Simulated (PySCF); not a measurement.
A series of related molecules.

All values: CAM-B3LYP/def2-SVPD (PySCF) at PBE0-D3(BJ)/def2-SVP geometries, gas phase, one conformer each. Core orbitals are frozen in the response; Δα² is half the sum of the squared differences of the principal polarisabilities.

Task: Rank by dipole moment, lowest first.
A. `[CH3:1][N:2]([SiH3:3])[CH2:4][C:5]([CH3:6])([CH3:7])[CH3:8]` with C1–N2–C4–C5 92°
B. `[CH3:1][C:2]#[C:3][CH2:4][N:5]([CH3:6])[SiH3:7]` with C3–C4–N5–C6 69°
C. `[CH3:1][N:2]([SiH3:3])[CH2:4][C:5]([F:6])([F:7])[F:8]` with C1–N2–C4–C5 -81°
D. `[CH3:1][N:2]([SiH3:3])[CH2:4][CH2:5][C:6]#[N:7]` with C1–N2–C4–C5 80°, N2–C4–C5–C6 -69°
E. `[CH2:1]=[C:2]([CH3:3])[CH2:4][N:5]([CH3:6])[SiH3:7]` with C1–C2–C4–N5 125°, C2–C4–N5–C6 -67°
F. `[CH3:1][N:2]([SiH3:3])[CH2:4][c:5]1[cH:6][cH:7][n:8][cH:9][cH:10]1` with C1–N2–C4–C5 -70°, N2–C4–C5–C6 -32°

Result: E (0.49 D), A (0.97 D), B (1.16 D), C (2.07 D), F (2.50 D), D (3.36 D).

Task: Rank by mean static polarisability, lowest first.
A. `CN([SiH3])CC(C)(C)C`
B. `c1(ccncc1)CN(C)[SiH3]`
C. `C=C(C)CN(C)[SiH3]`
D. `CN([SiH3])CC(F)(F)F`
E. `CN([SiH3])CCC#N`
F. `CC#CCN(C)[SiH3]`

Result: D (11.03 Å³), E (12.77 Å³), F (14.21 Å³), C (14.52 Å³), A (16.14 Å³), B (18.04 Å³).

Task: Rank by HOMO–LUMO gap, highest first.
A. `CN([SiH3])CC1=CC=NC=C1`
B. `C=C(C)CN(C)[SiH3]`
C. `CC#CCN(C)[SiH3]`
D. `CN([SiH3])CC(C)(C)C`
E. `CN([SiH3])CC(F)(F)F`

Result: E (9.32 eV), C (8.98 eV), B (8.84 eV), D (8.72 eV), A (8.36 eV).

All values together:

```
             SMILES    formula  μ (D)  HOMO (eV)  LUMO (eV)  α (Å³)  Δα (Å³)  electrons  α per electron (Å³)  ΔSCF removal energy (eV)
    CN([SiH3])CCC#N  C4H10N2Si   3.36      -8.09       0.77   12.77     3.10         62                0.206                      8.69
CN([SiH3])Cc1ccncc1  C7H12N2Si   2.50      -8.11       0.25   18.04     7.47         82                0.220                      8.60
CN([SiH3])CC(F)(F)F  C3H8F3NSi   2.07      -8.31       1.00   11.03     1.84         74                0.149                      8.97
CN([SiH3])CC(C)(C)C   C6H17NSi   0.97      -7.60       1.12   16.14     2.79         74                0.218                      8.10
    CC#CCN(C)[SiH3]   C5H11NSi   1.16      -7.89       1.08   14.21     4.92         62                0.229                      8.44
  C=C(C)CN(C)[SiH3]   C5H13NSi   0.49      -7.80       1.04   14.52     4.56         64                0.227                      8.33
```

Conformers: `[CH3:1][N:2]([SiH3:3])[CH2:4][CH2:5][C:6]#[N:7]` with C1–N2–C4–C5 80°, N2–C4–C5–C6 -69°; `[CH3:1][N:2]([SiH3:3])[CH2:4][c:5]1[cH:6][cH:7][n:8][cH:9][cH:10]1` with C1–N2–C4–C5 -70°, N2–C4–C5–C6 -32°; `[CH3:1][N:2]([SiH3:3])[CH2:4][C:5]([F:6])([F:7])[F:8]` with C1–N2–C4–C5 -81°; `[CH3:1][N:2]([SiH3:3])[CH2:4][C:5]([CH3:6])([CH3:7])[CH3:8]` with C1–N2–C4–C5 92°; `[CH3:1][C:2]#[C:3][CH2:4][N:5]([CH3:6])[SiH3:7]` with C3–C4–N5–C6 69°; `[CH2:1]=[C:2]([CH3:3])[CH2:4][N:5]([CH3:6])[SiH3:7]` with C1–C2–C4–N5 125°, C2–C4–N5–C6 -67°.

Task: By how much does the ΔSCF value exceed −ε(HOMO) over the species that have both?

Result: By 0.49 to 0.65 eV, 0.55 eV on average, over 6 species.

Run times: 6 timed runs behind this (TDDFT CAM-B3LYP/def2-SVPD; inputs of 16 to 25 atoms) needed 76 s to 11 min of wall time each (median 3.2 min), on one thread of Arm Neoverse V1 or Arm Neoverse V2. The hosts were shared, so the times are rough.
